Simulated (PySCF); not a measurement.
**$^{19}$F chemical shifts**

One conformer, relativity neglected, one averaged value for each set of equivalent atoms, gas phase. σ from GIAO-PBE0/pcSseg-1; coordinates at the GFN2-xTB level; PySCF.

Shieldings were converted by a linear fit to measured shifts: $^{19}$F (scatter 6.0 ppm rms, 7.0 ppm with the 5 outliers that the fit left out vs CFCl3, solution or neat liquid, with a term for F on sp3 carbon). Occasional misses reach two or three times the rms, and more in compound classes unlike the fitted ones.

Q: Give the $^{19}$F shifts of `F/C=C(/F)COC(F)(F)F`, `F[C@@H]1C[C@]1(F)OC(F)(F)F`.

A: 
| compound | environment | δ (ppm) |
| --- | --- | --- |
| [F:1]/[CH:2]=[C:3](/[F:4])[CH2:5][O:6][C:7]([F:8])([F:9])[F:10] | F8/9/10: fluorine of an OCF3 group (×3) | -61.9 |
| [F:1]/[CH:2]=[C:3](/[F:4])[CH2:5][O:6][C:7]([F:8])([F:9])[F:10] | F4: vinylic fluorine | -152.8 |
| [F:1]/[CH:2]=[C:3](/[F:4])[CH2:5][O:6][C:7]([F:8])([F:9])[F:10] | F1: vinylic fluorine | -161.6 |
| [F:1][C@@H:2]1[CH2:3][C@:4]1([F:5])[O:6][C:7]([F:8])([F:9])[F:10] | F8/9/10: fluorine of an OCF3 group (×3) | -58.7 |
| [F:1][C@@H:2]1[CH2:3][C@:4]1([F:5])[O:6][C:7]([F:8])([F:9])[F:10] | F5: fluorine on an sp3 carbon | -138.0 |
| [F:1][C@@H:2]1[CH2:3][C@:4]1([F:5])[O:6][C:7]([F:8])([F:9])[F:10] | F1: fluorine on an sp3 carbon | -207.2 |

Q: Match the shifts -49.3, -61.5, -74.3, -160.9, -178.0 ppm to `C=C[P@](=S)(C1CC1)C(F)(F)F`, `N#CC1C(F)=C1F`, `CO[Si@H](C([SiH3])[SiH3])C(F)(F)F`, `FC(F)(F)C#CC1C[SiH2]C1`, `CO/C=C(/C#N)O/C=C/F`.

A: -49.3: FC(F)(F)C#CC1C[SiH2]C1 (fluorine of a CF3 group); -61.5: CO[Si@H](C([SiH3])[SiH3])C(F)(F)F (fluorine of a CF3 group); -74.3: C=C[P@](=S)(C1CC1)C(F)(F)F (fluorine of a CF3 group); -160.9: N#CC1C(F)=C1F (vinylic fluorine); -178.0: CO/C=C(/C#N)O/C=C/F (vinylic fluorine).

Run times: 7 timed runs behind this (PBE0/pcSseg-1 NMR shielding; inputs of 8 to 21 atoms) needed 8.7 s to 2.5 min of wall time each (median 67 s), on one thread of various Arm Neoverse and Intel Xeon processors (where recorded). Some hosts were shared with other jobs, which can slow a run.
